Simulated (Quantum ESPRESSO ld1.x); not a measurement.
All-electron atom: U18+ in [Xe] 4f14 5d4 6s2 (not the ground configuration).

Calculated with ld1.x of Quantum ESPRESSO 7.5: scalar-relativistic Kohn-Sham, LDA (Slater exchange, Perdew-Zunger correlation), spin-unpolarised, spherical densities, point nucleus.

Energy parts (Ry):
total: -55704.734
kinetic: 65627.046
electron-nucleus: -139083.984
Hartree: 18637.849
exchange-correlation: -885.645

Orbitals (lengths in bohr, moments of r in powers of bohr; <r^-3> diverges for s and p1/2; r(max) is where P^2 peaks; r(90%) holds 90 % of the orbital's charge):
| orbital | occ. | eigenvalue (Ry) | r(max) | r(90%) | <r^-3> |
|---|---|---|---|---|---|
| 1s | 2 | -8556.04 | 0.0081 | 0.0253 | - |
| 2s | 2 | -1622.90 | 0.048 | 0.0895 | - |
| 2p | 6 | -1352.71 | 0.041 | 0.0874 | 47510 |
| 3s | 2 | -430.515 | 0.136 | 0.217 | - |
| 3p | 6 | -355.543 | 0.140 | 0.228 | 11530 |
| 3d | 10 | -290.715 | 0.114 | 0.214 | 1282 |
| 4s | 2 | -129.906 | 0.303 | 0.457 | - |
| 4p | 6 | -105.348 | 0.326 | 0.496 | 3053 |
| 4d | 10 | -80.7377 | 0.328 | 0.526 | 310.3 |
| 4f | 14 | -54.6720 | 0.284 | 0.541 | 69.87 |
| 5s | 2 | -48.6950 | 0.623 | 0.907 | - |
| 5p | 6 | -40.6003 | 0.685 | 1.01 | 815.8 |
| 5d | 4 | -31.8875 | 0.754 | 1.13 | 75.89 |
| 6s | 2 | -24.5091 | 1.17 | 1.62 | - |

The highest occupied level is 6s at -333.46 eV. The density falls to 0.001 e/bohr^3 at r = 2.17 bohr. Summed over all electrons, <r^2> = 15.20 bohr^2, which gives a Langevin (diamagnetic) susceptibility term of -12 x 10^-6 cm^3/mol.

Timing: the calculation behind this needed 0.76 s of wall time on one thread (processor not recorded).
